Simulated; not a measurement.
The rutherfordium ion Rf+, 103 electrons, occupied as [Rn] 5f14 6d1 7s2. All-electron calculation, scalar-relativistic Kohn-Sham, PBE, spin-unpolarised, spherical densities, finite nucleus; Fermi nuclear charge, rms radius 5.95 fm (estimated from 0.836 A^(1/3) + 0.57 fm). Program: a radial shooting solver on a logarithmic mesh with Libxc functionals.

Local quantities along the radius. ELF = 1/(1 + alpha^2) is the electron localisation function; alpha = (tau - tau_W)/tau_unif compares the Pauli kinetic energy density with that of the uniform gas. tau is taken from the large components.

```
   r/bohr * ELF (the largest magnitude, 1, reaches the edge; | marks zero)
0.0009116 |                                                      *
 0.001245 |                                                      *
 0.001701 |                                                      *
 0.002343 |                                                      *
 0.003201 |                                                      *
 0.004373 |                                                     *
 0.005974 |                                                    *
 0.008228 |                                             *
  0.01124 |                            *
  0.01536 |                  *
  0.02115 |                         *
  0.02889 |                                      *
  0.03947 |                                      *
  0.05435 |                      *
  0.07425 |                       *
   0.1014 |                                     *
   0.1386 |                          *
   0.1908 |                     *
   0.2607 |                                      *
   0.3562 |                       *
   0.4905 |                       *
   0.6701 |                                  *
   0.9155 |                         *
    1.261 |                          *
    1.722 |                     *
    2.353 |           *
    3.215 |                      *
    4.427 |                         *
    6.048 |   *
    8.262 *
```

On this mesh the ELF has minima near r = 0.015, 0.063, 0.16, 0.42, 2.4 bohr, which separate the shells, and maxima near 0.034 (0.75), 0.10 (0.69), 0.26 (0.71), 0.67 (0.63), 1.3 (0.50), 3.8 (0.52).

Run time: the run behind this took 0.19 s of wall time on one thread (processor not recorded).
